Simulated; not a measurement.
Values are calculated unless marked as measured or tabulated.
Problem. These are the eigenvalues of the occupied orbitals of an atom or ion with whole-number occupations (hartree). Code: a radial shooting solver on a logarithmic mesh with Libxc functionals. Model: non-relativistic Kohn-Sham, PBEsol, spin-polarised, spherical densities, point nucleus.

| orbital | eigenvalue |
|---|---|
| 1s down | -3161.857 |
| 1s up | -3161.857 |
| 2s up | -565.0413 |
| 2s down | -565.0267 |
| 2p up | -546.2097 |
| 2p down | -546.2011 |
| 3s up | -161.6738 |
| 3s down | -161.4556 |
| 3p up | -152.6520 |
| 3p down | -152.4544 |
| 3d up | -135.8139 |
| 3d down | -135.6722 |
| 4s up | -60.37641 |
| 4s down | -60.15055 |
| 4p up | -56.31914 |
| 4p down | -56.09256 |
| 4d up | -48.83400 |
| 4d down | -48.60079 |
| 4f up | -38.73932 |
| 4f down | -38.47438 |

Which element is it, and in what charge state? The configuration may be excited. Open shells, if any, are filled with parallel spins first.

Solution. Z = 85, astatine, charge +29: At29+ in [Kr] 4d10 4f10. The list shows which subshells hold electrons but not how many an open one holds; the 1s level, -3161.9 hartree, gives Z - s = 79.5 by -(Z - s)^2/2, which with screening narrows Z to a few neighbours, and the depths of the outer levels then fix element, charge and occupations together.

Run time: the run behind this took 0.13 s on one thread (processor not recorded).
